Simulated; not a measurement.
Reactions of BH7OSi2, SMILES `[SiH3]BO[SiH3]`.

Calculated with an electronic-structure code (gas phase, PBE0-D4/def2-TZVP geometries, no zero-point term in ΔE). CCSD(T)/CBS is the MP2 limit (def2-TZVPP, def2-QZVPP) plus CCSD(T) − MP2 in def2-TZVPP, frozen cores. This one scheme is used for every species. def2 core potentials past Kr. For Ga, Mg, Sn outer-core shells are correlated without core-valence functions, which leaves a few kJ/mol of doubt a bond. Scalar relativity is left out up to krypton. Each species was taken in one conformer, which may not be the lowest.

Question: Order these by ΔE at CCSD(T)/CBS, lowest first. (Estimate.)
A. `[SiH3]BO[SiH3]` + CH₃SH → `CSBO[SiH3]` + SiH₄
B. `[SiH3]BO[SiH3]` + `[OH][GaH2]` → `[SiH3][O][GaH2]` + `OB[SiH3]`
C. `[SiH3]BO[SiH3]` + `[SiH3]S` → `[SiH3]BS[SiH3]` + `O[SiH3]`
D. `[SiH3]BO[SiH3]` + `C[S][Sn][OH]` → `C[S][Sn][O][SiH3]` + `OB[SiH3]`
E. `[SiH3]BO[SiH3]` + `C[O][Mg][OH]` → `C[O][Mg][O][SiH3]` + `OB[SiH3]`
F. `[SiH3]BO[SiH3]` + `O[SiH2]S` → `[SiH3]O[SiH2]S` + `BO[SiH3]`
G. `[SiH3]BO[SiH3]` + `BNC` → `BN(C)[SiH3]` + `BO[SiH3]`
H. `[SiH3]BO[SiH3]` + `C=N` → `N=CB[SiH3]` + `O[SiH3]`

Answer: F (-1.31 eV), A (-1.11 eV), G (-0.61 eV), E (-0.46 eV), D (-0.28 eV), B (-0.19 eV), C (+0.34 eV), H (+1.41 eV).

Largest T1 diagnostic: 0.016, for `C[S][Sn][OH]`.

Wall-clock times of runs on species here: PBE0-D4/def2-TZVP vibrational analysis (20 runs), 7.5 s to 4 min each. They ran on 2 to 4 threads of various AMD EPYC, Arm Neoverse and Intel Xeon processors (where recorded). Some shared hosts; development build.
